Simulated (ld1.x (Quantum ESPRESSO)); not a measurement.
# gold: PAW pseudisation with Wu–Cohen, scalar-relativistic reference atom.

ld1.x (Quantum ESPRESSO) 7.5 was run on this input:

```
&input
   title='Au', zed=79., rel=1, dft='WC', iswitch=3,
   config='[Xe] 4f14 5d10 6s0 6p1',
   nld=4, rlderiv=2.30, eminld=-10.0, emaxld=5.0, deld=0.04
 /
 &inputp
   pseudotype=3, lpaw=.true., tm=.true., lloc=-1, rcloc=1.40,
   nlcc=.true., new_core_ps=.true.,
   which_augfun='BESSEL', rmatch_augfun=0.55,
   file_pseudopw='Au.UPF', file_wfcaegen='ae.wfc', file_wfcncgen='nc.wfc', file_beta='beta', file_chi='chi', file_wfcusgen='us.wfc'
 /
8
5S  1  0   2.00   0.00  1.20  1.30  0.0
6S  2  0   0.00   0.00  1.20  1.30  0.0
5P  2  1   6.00   0.00  1.50  1.80  0.0
6P  3  1   1.00   0.00  1.50  1.80  0.0
5D  3  2  10.00   0.00  1.75  2.10  0.0
5D  3  2   0.00   3.95  1.75  2.10  0.0
4F  4  3  14.00   0.00  0.70  0.85  0.0
4F  4  3   0.00  -5.35  0.70  0.85  0.0
 &test
   configts(1)='4f14 5s2 5p6 5d10 6s0 6p1'
 /
```

Command:

```bash
ld1.x < Au.in > Au.out
```

The program printed (shortened: banner, matrices, multipoles, cross overlaps and the repeated all-electron block are left out):

```
[... start of the log left out ...]
     s(4D/4D) =  1.000000  <r> =   0.4584  <r2> =    0.2428  r(max) =   0.4088
     s(4F/4F) =  1.000000  <r> =   0.4987  <r2> =    0.3016  r(max) =   0.3746
     s(5D/5D) =  1.000000  <r> =   1.5942  <r2> =    3.0560  r(max) =   1.2129
     s(6S/6S) =  1.000000  <r> =   2.7523  <r2> =    8.7005  r(max) =   2.2661
     s(6P/6P) =  1.000000  <r> =   4.4935  <r2> =   24.2065  r(max) =   3.3386

     ------------------------ End of All-electron run ------------------------

     --------------------- Generating PAW atomic setup --------------------

      Generating local potential from pseudized AE potential:
      Matching radius rcloc =   1.4000

      Local pseudo, rcloc= 1.392 Estimated cut-off energy=    13.10 Ry

      Computing core charge for nlcc:

       r > 0.27 : true rho core
      Core charge pseudized with two Bessel functions
      Integrated core pseudo-charge :  34.11
      Wfc-us  5S rcutus= 1.291  Estimated cut-off energy=    32.04 Ry
      Wfc-us  6S rcutus= 1.291  Estimated cut-off energy=    60.54 Ry
      Wfc-us  5P rcutus= 1.787  Estimated cut-off energy=    27.18 Ry
      Wfc-us  6P rcutus= 1.787  Estimated cut-off energy=    50.41 Ry
      Wfc-us  5D rcutus= 2.076  Estimated cut-off energy=    27.23 Ry
      Wfc-us  5D rcutus= 2.076  Estimated cut-off energy=    24.18 Ry
      Wfc-us  4F rcutus= 0.844  Estimated cut-off energy=   226.84 Ry
      Wfc-us  4F rcutus= 0.844  Estimated cut-off energy=   237.82 Ry
      l=   3 integral=    0.000003901 r(ikk)     1.481495644

 %%%%%%%%%%%%%%%%%%%%%%%%%%%%%%%%%%%%%%%%%%%%%%%%%%%%%%%%%%%%%%%%%%%%%%%%%%%%%%
     Error in routine compute_chi (1):
     chi too large beyond r_c
 %%%%%%%%%%%%%%%%%%%%%%%%%%%%%%%%%%%%%%%%%%%%%%%%%%%%%%%%%%%%%%%%%%%%%%%%%%%%%%

     stopping ...
```

The run stopped because the function χ = (ε − T − V_loc)φ does not vanish beyond the cutoff radius.

The run took about 0.13 s on one core of a shared server CPU.
